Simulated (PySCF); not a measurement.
**Levels of Bk⁶⁶⁺ from EOM-EA-GCCSD**

Reference: closed-shell Bk⁶⁷⁺, [Ar] 3d10 4s2; one electron is added. Calculated with PySCF 2.14, two-component X2C-1e with screened spin-orbit coupling, an even-tempered Gaussian basis (17 s from 5.7 bohr⁻², ratio 2.6; 15 p from 7.4 bohr⁻², ratio 2.6; 10 d from 7.4 bohr⁻², ratio 2.6; 6 f from 7.5 bohr⁻², ratio 2.8); frozen [Ar]; the 84 highest virtual spinors dropped; of the others 68 kept and the rest restored at second order. No Breit or QED terms. Binding energies in eV.

```
level  Koopmans
4p1/2    5037.5
4p3/2    4612.9
```

Question: How does correlation move these levels?

Answer: 4p1/2: second order 5039.0, EOM-CCSD 5038.6; 4p3/2: second order 4615.0, EOM-CCSD 4615.0.

For comparison, the ionisation energy of Bk⁶⁶⁺ is 5040 ± 40 eV (theoretical estimate listed by NIST; NIST Atomic Spectra Database, ionization energies).

Timing: the PySCF run behind this needed 12 s (wall time) on one thread of Arm Neoverse V2. The host was shared with other jobs, which can slow a run. Work shared with other runs, such as the integrals, isn't counted.
